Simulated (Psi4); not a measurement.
C$_{2}$H$_{5}$O (SMILES C[CH-]O), charge -1, singlet, geometry from GFN2-xTB (a gas-phase anion, which may not be bound at this level).

Here is a job for Psi4.
```
memory 2 GB

molecule mol {
-1 1
  C     1.117013   -0.455382    0.165849
  C     0.080549    0.685375    0.063515
  O    -1.266793    0.000531   -0.217414
  H    -1.540679   -0.297999    0.655228
  H     0.274185    1.164554   -0.944485
  H     2.122451   -0.018779    0.235434
  H     0.953800   -1.039116    1.085718
  H     1.139219   -1.192866   -0.668773
}

set basis 6-311g**
set reference rks
set scf_type pk
set puream true
set d_convergence 1e-8
set dft_radial_points 99
set dft_spherical_points 590

energy('pbe')
print_variables()
```

Give the nuclear repulsion energy at the level PBE/6-311G** (Psi4).

72.1472 Eh

Give the number of basis functions at the level PBE/6-311G**.

84

What is the computed total energy (PBE/6-311G**)?

-154.1950 Eh

A gas-phase anion may not be bound at this level; its values then depend on the basis.

Roughly what does it cost on one core?

very roughly 27 core-seconds.
